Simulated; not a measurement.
Reactions of CH5FNOV (`[CH3][V]([NH2])(=[O])[F]`).

Computed with an electronic-structure code on PBE0-D4/def2-TZVP structures; ΔE is electronic, products minus reactants. CCSD(T)/CBS is the MP2 limit (def2-TZVPP, def2-QZVPP) plus CCSD(T) − MP2 in def2-TZVPP, frozen cores. Functionals use def2-TZVPP. Elements past krypton have def2 core potentials. For Sn, V outer-core shells are correlated without core-valence functions, which leaves a few kJ/mol of doubt a bond. Scalar relativity is left out up to krypton. One conformer a species, not always the lowest.

| reaction | CCSD(T)/CBS(def2) (eV) |
| --- | --- |
| `[CH3][V]([NH2])(=[O])[F]` + `OB1O[SiH2]1` → `[CH3][V](=[O])([OH])[F]` + `NB1O[SiH2]1` | -0.05 |
| `[CH3][V]([NH2])(=[O])[F]` + `C=CCCl` → `[CH3][V](=[O])([F])[Cl]` + `C=CCN` | -0.29 |
| `[CH3][V]([NH2])(=[O])[F]` + `C[SiH](Cl)[NH][AlH2]` → `[NH2][V](=[O])([F])[Cl]` + `C[SiH](C)[NH][AlH2]` | ? |
| `[CH3][V]([NH2])(=[O])[F]` + `C[O][SnH]([F])[O][SiH3]` → `C[O][V]([CH3])([NH2])=[O]` + `[F][SnH]([F])[O][SiH3]` | 0.06 |

Task: Fill in the missing values. (Estimate.)

Result: Computed: `[CH3][V]([NH2])(=[O])[F]` + `C[SiH](Cl)[NH][AlH2]` → `[NH2][V](=[O])([F])[Cl]` + `C[SiH](C)[NH][AlH2]`: -0.25 eV.

Largest T1 diagnostic: 0.032, for `[NH2][V](=[O])([F])[Cl]`, so its coupled-cluster energy is less sure.

Wall times of runs on species here: PBE0-D4/def2-TZVP vibrational analysis (10 runs), 64 s to 4.2 min each. They ran on 2 to 4 threads of various AMD EPYC and Arm Neoverse processors (where recorded), plus one NVIDIA H100 GPU for one of the runs. Some shared hosts and GPUs; development build.
